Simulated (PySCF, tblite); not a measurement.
Isomers of C6H7NO2Si. All values are computed: GFN2-xTB (tblite) harmonic vibrations without scaling, gas phase. The method is semi-empirical: single wavenumbers can be off by several per cent or more. Modes of hydrogen on silicon can be 10 to 20 % off. One conformer each.

Electronic energies: PBE0/pcSseg-1 single points on the GFN2-xTB geometries (PySCF, gas phase).

```csv
SMILES,"electronic energy, lowest = 0 (kcal/mol)"
O[Si@]1(n2cccc2)C=CO1,0.0
C#CC[Si@](C)(C#N)C(=O)O,58.6
CC(=O)/C=C/[Si@@H](C#N)C=O,66.3
C=C1O[Si@@H](C#N)C=C[C@@H]1O,46.7
C#CC(=O)O[Si@@H](C)CC#N,48.3
```

Question: How do GFN2-xTB zero-point energies change the relative energies?

Answer: 
```tsv
SMILES	ZPE (kcal/mol)	of it from modes above 1550 cm⁻¹	electronic (kcal/mol)	with ZPE, lowest = 0 (kcal/mol)	lowest mode (cm⁻¹)	rings
O[Si@]1(n2cccc2)C=CO1	75.4	36.8	0.0	0.0	34	2
C=C1O[Si@@H](C#N)C=C[C@@H]1O	73.5	38.6	46.7	44.8	81	1
C#CC(=O)O[Si@@H](C)CC#N	70.8	38.8	48.3	43.6	31	0
C#CC[Si@](C)(C#N)C(=O)O	71.5	40.3	58.6	54.7	23	0
CC(=O)/C=C/[Si@@H](C#N)C=O	70.4	39.5	66.3	61.3	20	0
```

The zero-point energies span 5.0 kcal/mol, from `CC(=O)/C=C/[Si@@H](C#N)C=O` to `O[Si@]1(n2cccc2)C=CO1`. The lowest isomer stays, but the order above it changes.

Question: And how do the electronic energies of GFN2-xTB itself compare?

Answer: `O[Si@]1(n2cccc2)C=CO1` 0.0; `C=C1O[Si@@H](C#N)C=C[C@@H]1O` 58.4; `C#CC(=O)O[Si@@H](C)CC#N` 60.3; `C#CC[Si@](C)(C#N)C(=O)O` 109.8; `CC(=O)/C=C/[Si@@H](C#N)C=O` 112.3 kcal/mol, lowest = 0. Against the energies above, taken from the same isomer `O[Si@]1(n2cccc2)C=CO1`, the largest difference is 51.2 kcal/mol.

Question: What do entropy and thermal enthalpy add at 298.15 K and 1 bar (rigid rotor, harmonic oscillator, one conformer each)?

Answer: 
```
                      SMILES  point group  symmetry number  S (cal/(mol K))  H − H(0) (kcal/mol)  ZPE + H − H(0) − TS (kcal/mol)
       O[Si@]1(n2cccc2)C=CO1           C1                1             99.9                 6.93                            52.6
C=C1O[Si@@H](C#N)C=C[C@@H]1O           C1                1             99.3                 7.16                            51.0
     C#CC(=O)O[Si@@H](C)CC#N           C1                1            115.2                 8.63                            45.0
```

Not tabulated: `C#CC[Si@](C)(C#N)C(=O)O` (lowest mode only 23 cm⁻¹); `CC(=O)/C=C/[Si@@H](C#N)C=O` (lowest mode only 20 cm⁻¹).

Wall-clock times with 17 atoms in the input: PBE0/pcSseg-1 NMR shielding in PySCF (5 runs), 28 s to 2.3 min each. They ran on one thread of various Arm Neoverse and Intel Xeon processors. The times give a sense of scale. The hosts were shared with other jobs, which can slow a run.
